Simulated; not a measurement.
Tm LXVI, 4 electrons, occupied as [He] 2p2 (not the ground configuration).

All-electron calculation, non-relativistic Kohn-Sham, exchange-only r2SCAN, spin-polarised, spherical densities, point nucleus; open shells are filled with parallel spins first (spin-orbit coupling, left out, can overturn this in heavy ions); meta-GGA in the generalised Kohn-Sham scheme; relativity is left out, which matters for an element this heavy. Program: a radial shooting solver on a logarithmic mesh with Libxc functionals.

Energy parts (hartree):
total: -5833.1318
kinetic: 5833.1318
electron-nucleus: -11783.2221
Hartree: 175.2032
exchange: -58.2447

Orbitals (lengths in bohr, moments of r in powers of bohr; r(max) is where P^2 peaks):
| orbital | occ. | eigenvalue (hartree) | r(max) | <r> | <1/r> | <r^2> |
|---|---|---|---|---|---|---|
| 1s up | 1 | -2292.657 | 0.01455 | 0.02190 | 68.60 | 0.0006405 |
| 1s down | 1 | -2290.801 | 0.01455 | 0.02188 | 68.65 | 0.0006389 |
| 2s up | 0 | -553.9989 | 0.07731 | 0.08888 | 16.84 | 0.009220 |
| 2p up | 2 | -547.8354 | 0.05967 | 0.07471 | 16.76 | 0.006706 |
| 3p up | 0 | -239.1460 | 0.1808 | 0.1889 | 7.355 | 0.04109 |
| 3d up | 0 | -237.6657 | 0.1360 | 0.1591 | 7.345 | 0.02897 |

The highest occupied level is 2p up at -14907.4 eV. The configuration is held as typed, so some empty levels lie below it. Spin moment in Bohr magnetons: 2. Summed over all electrons, <r^2> = 0.01469 bohr^2, which gives a Langevin (diamagnetic) susceptibility term of -0.0116 x 10^-6 cm^3/mol. The spin density at the nucleus is -154.4 e/bohr^3 (1s -154.4). Virial ratio -V/T = 2.00000.

The calculation behind this needed 0.04 s (wall time) on one thread (processor not recorded).
